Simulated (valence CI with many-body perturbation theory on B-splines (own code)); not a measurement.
Valence orbitals of Pa68+

Computed by relativistic CI+MBPT: five valence electrons over a frozen Dirac-Fock core [Ar], a basis of 7 s, 7 p, 8 d, 6 f, 4 g, 1 h functions for each j, with the one-electron correlation potential Σ1, the two-electron term Σ2, the three-electron term Σ3, Breit, model QED; selected CI, second order for the rest (own B-spline code, finite nucleus).

The last digits are not significant, and no measured levels were compared; by estimate large intervals hold to a few tenths of a per cent, small ones and those within an open d or f shell to about a per cent. The list stops below the first excitations out of the core. Only levels of the ground parity were solved; by the run's estimate the other parity begins above the list, which can be wrong where configurations are misplaced.

These are the spectroscopic orbitals of the CI (the correlating ones are not listed), shaped by the core and the other valence electrons. h is the expectation value of the core's Dirac-Fock operator, without the valence repulsion; Σ1 is computed up to l = 3 at one energy for each symmetry, that of its lowest orbital but kept below the first core excitation, so for empty shells it is not the orbital's own correlation shift; Breit and QED include the response of the core.

```tsv
Orbital	h (hartree)	Σ1 (cm⁻¹)	Breit (cm⁻¹)	QED (cm⁻¹)	⟨r⟩ (bohr)
4s1/2	-202.82	-9133	36496	28997	0.2787
5s1/2	-124.62	-3500	17503	14306	0.4539
6s1/2	-84.267	-1755	9523	7993	0.6734
4p1/2	-198.35	-11568	58047	3592	0.2721
5p1/2	-122.4	-4212	28440	1810	0.4495
6p1/2	-83.015	-2084	15518	1023	0.6713
4p3/2	-184.74	-9991	29579	5113	0.2941
5p3/2	-115.73	-3905	14894	2615	0.4766
6p3/2	-79.261	-1981	9510	1492	0.7039
3d3/2	-329.5	-22902	70111	-3968	0.1284
4d3/2	-179.01	-11803	26923	-1042	0.2743
5d3/2	-112.94	-4604	13203	-449	0.4620
3d5/2	-321.92	-19093	38015	-120	0.1331
4d5/2	-176.05	-10755	14641	344	0.2800
5d5/2	-111.45	-4108	7159	232	0.4689
4f5/2	-171.02	-29315	5046	-1036	0.2464
5f5/2	-109.11	-11338	2223	-488	0.4386
4f7/2	-169.88	-20818	1051	-370	0.2491
5f7/2	-108.5	-8107	619	-150	0.4418
5g7/2	-107.11		474	-163	0.3926
5g9/2	-106.81		-1.6	7.8	0.3944
```

Among the shells of the start configuration 3d5, Σ1 is largest in size for 3d3/2, where it is 0.032 % of h.

Lowest root of each symmetry, sizes in configuration state functions:

| J | Parity | Roots | Reference | Variational | Second order | Change by selected CI (cm⁻¹) | Change by second order (cm⁻¹) |
| --- | --- | --- | --- | --- | --- | --- | --- |
| 1/2 | even | 2 | 39 | 16317 | 3222 | -25730 | -3 |
| 3/2 | even | 3 | 67 | 24639 | 55632 | -23442 | -17 |
| 5/2 | even | 4 | 81 | 24410 | 65648 | -24086 | -36 |
| 7/2 | even | 3 | 72 | 23365 | 24243 | -22570 | -97 |
| 9/2 | even | 2 | 56 | 23338 | 20685 | -23446 | -84 |
| 11/2 | even | 2 | 35 | 23551 | 12703 | -22055 | -28 |

Cost: the run behind this took 84 s of wall time on one thread of Arm Neoverse V1. The host was shared with other jobs, which can slow a run.
